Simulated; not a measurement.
Reactions of `[NH2][GeH2][O][SiH](N)Cl`.

Isolated molecules relaxed with PBE0-D4/def2-TZVP; ΔE leaves out vibrations. CCSD(T)/CBS is the MP2 limit (def2-TZVPP, def2-QZVPP) plus CCSD(T) − MP2 in def2-TZVPP, frozen cores. This one scheme is used for every species. For Ge outer-core shells are correlated without core-valence functions, which leaves a few kJ/mol of doubt a bond. Scalar relativity is left out up to krypton. Each species was taken in one conformer, which may not be the lowest.

(1) Order these by ΔE at CCSD(T)/CBS, lowest first. (Estimate.)
A. `[NH2][GeH2][O][SiH](N)Cl` + H–F → `[NH2][GeH2][F]` + `N[SiH](O)Cl`
B. `[NH2][GeH2][O][SiH](N)Cl` + `FCS` → `[NH2][GeH2][S]CF` + `N[SiH](O)Cl`
C. `[NH2][GeH2][O][SiH](N)Cl` + `N[SiH3]` → `N[SiH](Cl)N[SiH3]` + `[NH2][GeH2][OH]`
D. `[NH2][GeH2][O][SiH](N)Cl` + HCl → `N[SiH](Cl)Cl` + `[NH2][GeH2][OH]`
E. `[NH2][GeH2][O][SiH](N)Cl` + HCl → `[NH2][GeH2][Cl]` + `N[SiH](O)Cl`

Largest T1 diagnostic: 0.012, for `[NH2][GeH2][S]CF`.

Answers

(1) E (-0.25 eV), A (-0.12 eV), B (+0.05 eV), D (+0.43 eV), C (+0.62 eV).

Wall-clock times of runs on species here: PBE0-D4/def2-TZVP vibrational analysis (9 runs), 1.2 s to 2.2 min each. They ran on 2 to 4 threads of various AMD EPYC and Arm Neoverse processors (where recorded). Some shared hosts; development build.
